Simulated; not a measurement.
Molecular dynamics of Ti₂₄HCl

Input:

```yaml
accuracy: low
crystal:
  lattice:
    - [5.9, 0.0, 0.0]
    - [4.425, 7.664325, 0.0]
    - [0.0, 0.0, 22.0269]
  atoms:
    - { symbol: Ti, position: [-0.1666667, 0.2222222, 0.045399] }
    - { symbol: Ti, position: [0.3333333, 0.2222222, 0.045399] }
    - { symbol: Ti, position: [-0.1666667, 0.5555556, 0.045399] }
    - { symbol: Ti, position: [0.3333333, 0.5555556, 0.045399] }
    - { symbol: Ti, position: [-0.1666667, 0.8888889, 0.045399] }
    - { symbol: Ti, position: [0.3333333, 0.8888889, 0.045399] }
    - { symbol: Ti, position: [0.0, 0.0, 0.1517372] }
    - { symbol: Ti, position: [0.5, 0.0, 0.1517372] }
    - { symbol: Ti, position: [0.0, 0.3333333, 0.1517372] }
    - { symbol: Ti, position: [0.5, 0.3333333, 0.1517372] }
    - { symbol: Ti, position: [0.0, 0.6666667, 0.1517372] }
    - { symbol: Ti, position: [0.5, 0.6666667, 0.1517372] }
    - { symbol: Ti, position: [-0.1666667, 0.2222222, 0.2580754] }
    - { symbol: Ti, position: [0.3333333, 0.2222222, 0.2580754] }
    - { symbol: Ti, position: [-0.1666667, 0.5555556, 0.2580754] }
    - { symbol: Ti, position: [0.3333333, 0.5555556, 0.2580754] }
    - { symbol: Ti, position: [-0.1666667, 0.8888889, 0.2580754] }
    - { symbol: Ti, position: [0.3333333, 0.8888889, 0.2580754] }
    - { symbol: Ti, position: [0.0, 0.0, 0.3644135] }
    - { symbol: Ti, position: [0.5, 0.0, 0.3644135] }
    - { symbol: Ti, position: [0.0, 0.3333333, 0.3644135] }
    - { symbol: Ti, position: [0.5, 0.3333333, 0.3644135] }
    - { symbol: Ti, position: [0.0, 0.6666667, 0.3644135] }
    - { symbol: Ti, position: [0.5, 0.6666667, 0.3644135] }
    - { symbol: Cl, position: [0.7026768, 0.4188056, 0.6358887] }
    - { symbol: H, position: [0.8781417, 0.2701902, 0.6563182] }
basis:
  ecutwfc: 420.0
kpoints:
  mp_grid: { grid: [3, 2, 1] }
hamiltonian:
  xc: pbe
  dispersion: d3bj
scf:
  occupations: { method: fermi_dirac, width: 0.15 }
  lower_state_search: "off"
md:
  timestep: 0.75
  n_steps: 150
  ensemble: nve
  initial_velocities: zero
  seed: 433711
  initial_site_velocities:
    - { site: 24, velocity: [0.0, 0.0, -0.010289] }
    - { site: 25, velocity: [0.0, 0.0, -0.010289] }
  constraints: [{ sites: [0, 1, 2, 3, 4, 5] }]
```

Command:

```bash
$ dft run input.yaml --threads 4 --pin off --max-ram 10240MiB --backend cpu --events-out ev --progress --plain --runs-dir out
```

It starts from an unrelaxed structure (largest force component 0.58 eV/Å).

Output, in part (step lines):

```
md step     0: t =     0.00 fs  T =    77.4 K  F+E_penalty+E_count = -61088.70111325 eV  E_kin = 0.200008 eV  conserved = -61088.50110501 eV  (10 SCF iters)
[... lines left out ...]
```

The steps, from the saved trajectory:

```csv
time (fs),T (K),potential energy less start (eV),conserved less start (meV/atom)
0.0,77,0.000,0.00
3.8,80,-0.008,0.00
7.5,88,-0.027,0.00
11.2,99,-0.057,0.00
15.0,115,-0.097,0.00
18.8,133,-0.145,0.00
22.5,154,-0.197,0.00
26.2,175,-0.253,0.00
30.0,196,-0.306,0.00
33.8,214,-0.355,0.00
37.5,231,-0.396,0.00
41.2,242,-0.425,0.00
45.0,248,-0.441,0.00
48.8,249,-0.443,0.00
52.5,243,-0.429,0.00
56.2,233,-0.404,0.00
60.0,221,-0.371,0.00
63.8,207,-0.336,0.00
67.5,197,-0.308,0.00
71.2,191,-0.293,0.00
75.0,191,-0.294,0.00
78.8,200,-0.316,0.00
82.5,216,-0.358,0.00
86.2,238,-0.416,0.00
90.0,265,-0.485,0.00
93.8,293,-0.557,0.00
97.5,319,-0.624,0.00
101.2,342,-0.684,0.00
105.0,359,-0.728,0.00
108.8,370,-0.756,0.00
112.5,374,-0.767,0.00
```

The run went to its last step. The conserved energy stayed within 0.0049 meV per atom of its start (net change -0.0047 meV per atom), so the integration is sound. A run of 0.11 ps of so small a system gives no equilibrium averages. Limits of this set-up: coarse k mesh, slab without dipole correction, low accuracy level.

Mean squared displacements from the first frame to the last: Ti 0.03 Å², Cl 1.45 Å², H 2.27 Å².

Last frame:

```xyz
26
Lattice="5.9000 0.0000 0.0000 4.4250 7.6643 0.0000 0.0000 0.0000 22.0269" Properties=species:S:1:pos:R:3
Ti 0.000 1.703 1.000
Ti 2.950 1.703 1.000
Ti 1.475 4.258 1.000
Ti 4.425 4.258 1.000
Ti 2.950 6.813 1.000
Ti 5.900 6.813 1.000
Ti 0.000 0.000 3.142
Ti 2.950 0.000 3.142
Ti 1.475 2.555 3.143
Ti 4.425 2.555 3.143
Ti 2.950 5.109 3.143
Ti 5.900 5.109 3.143
Ti 0.000 1.705 5.561
Ti 2.950 1.705 5.561
Ti 1.475 4.257 5.561
Ti 4.425 4.257 5.560
Ti 2.950 6.812 5.557
Ti 5.900 6.812 5.556
Ti 0.000 -0.001 7.751
Ti 2.950 -0.001 7.751
Ti 1.475 2.554 7.757
Ti 4.425 2.555 7.756
Ti 2.950 5.111 7.753
Ti 5.900 5.111 7.754
Cl 5.985 3.203 12.802
H 6.867 2.299 13.050
```

The run took 66 min on 4 threads of Arm Neoverse V1, on a shared host, peak memory 3.4 GiB.
